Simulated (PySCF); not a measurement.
A TDDFT job was run through a driver script with this input:

```
{"job": {"kind": "uv", "xc": "wB97X-D", "basis": "def2-SVPD", "nstates": 8, "ntriplets": 3}, "charge": 0, "multiplicity": 1}
C     -0.835992     1.413546    -0.774761
C     -0.995839     0.032021    -0.151588
C     -2.417981    -0.487778    -0.325440
Ge     0.337750    -1.241031    -0.934149
O      1.958483    -0.758339    -0.500016
Si     2.985191     0.172630     0.335938
H     -1.521599     2.125496    -0.315692
H      0.181284     1.779864    -0.640411
H     -1.049365     1.373921    -1.842826
H     -0.779094     0.105247     0.920059
H     -2.536842    -1.457220     0.155516
H     -3.133616     0.205610     0.114585
H     -2.657741    -0.600549    -1.381284
H      0.249411    -2.664451    -0.418704
H      0.393055    -1.254912    -2.447120
H      2.609182     0.176423     1.752788
H      2.922866     1.540282    -0.190219
H      4.282088    -0.454442     0.102145
```

Method: TDDFT wB97X-D/def2-SVPD, vertical, gas phase, core orbitals frozen in the response in PySCF 2.14.0, density-fitted response routines. Job line and output are in the format of a driver script around the code.

**Question.** What does the script print for it, SCF cycles aside?

**Answer.** 
```
converged SCF energy = -2562.8202912037

Static polarisability (au): isotropic 94.890, principal 84.460 94.296 105.915

Singlet excitations
state   eV       nm        f      main configurations
  1   6.9769    177.7   0.00080   H->L 0.84
  2   7.1161    174.2   0.00126   H-1->L 0.89
  3   7.5836    163.5   0.00182   H->L+1 0.70, H->L+2 0.12
  4   7.9712    155.5   0.01609   H-2->L 0.42, H->L+2 0.12, H->L+1 0.11
  5   8.0849    153.4   0.00861   H-1->L+1 0.42, H-3->L 0.15, H-1->L+2 0.13
  6   8.2344    150.6   0.10516   H-1->L+2 0.33, H-1->L+1 0.32
  7   8.3120    149.2   0.14232   H->L+3 0.43, H->L+2 0.27
  8   8.4420    146.9   0.04498   H->L+4 0.27, H-1->L+4 0.16, H-1->L+3 0.13

Triplet excitations (Tamm-Dancoff, eV): 6.7303 6.8478 7.2246
```

The structure is a single GFN2-xTB conformer in the gas phase; no vibrational or solvent corrections. The wB97X-D/def2-SVPD calculation is non-relativistic and has no spin–orbit coupling, an omission that weighs most on germanium.

H and L stand for HOMO and LUMO.

Conformer computed: `[CH3:1][CH:2]([CH3:3])[GeH2:4][O:5][SiH3:6]`: C1–C2–Ge4–O5 65°, C2–Ge4–O5–Si6 8°.

wB97X-D is run here without its empirical dispersion term; that term would change no orbital, density or response property at a fixed geometry.

Cost: the TDDFT wB97X-D/def2-SVPD run behind this (18 atoms in its input) took 4.9 min on one thread of Intel Xeon at 2.5 GHz, with a peak memory of 1 GiB. The host was shared with other jobs, which can slow a run.
